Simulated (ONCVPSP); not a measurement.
Building the ONCV potential for polonium (Po) (PW91, scalar-relativistic).

- Element: Po (Z = 84)
- Generator: ONCVPSP 4.0.1
- Type: optimised norm-conserving Vanderbilt (ONCV)
- Functional: PW91
- Relativity: scalar-relativistic
- Frozen core: [Xe] 4f14 5d10
- Valence charge: 6
- Reference configuration: 6s2 6p3.75 (charge +0.25)
- Partial waves: 6s: rc 1.90 bohr, ncon 4, nbas 7, qcut 3.5 1/bohr, 2 projectors, debl 3.3 Ha; 6p: rc 2.15 bohr, ncon 4, nbas 7, qcut 3.4 1/bohr, 3 projectors, debl 3.8 Ha
- Local potential: polynomial inside 1.20 bohr (lpopt 5, dvloc0 1 Ha)
- Core correction: none

All-electron outer shells of the reference configuration (PW91, scalar-relativistic, ld1.x):

```tsv
shell	level (eV)	outermost node (bohr)	outermost maximum (bohr)
5p	-108.25	0.47	0.83
5d	-35.27	0.50	0.99
6s	-18.90	0.96	1.79
6p	-7.42	1.11	2.30
```

**Question.** Does the generator finish with these settings?

**Answer.** No. ONCVPSP 4.0.1 stopped with "ERROR pspot: first pseudo wave function has node, program will stop": the optimised pseudo-wave of the first projector has a node, so the radial equation cannot be inverted for a potential. It happened in the s channel.

The ONCVPSP run behind this lasted 0.31 s of wall time on one thread (processor not recorded).
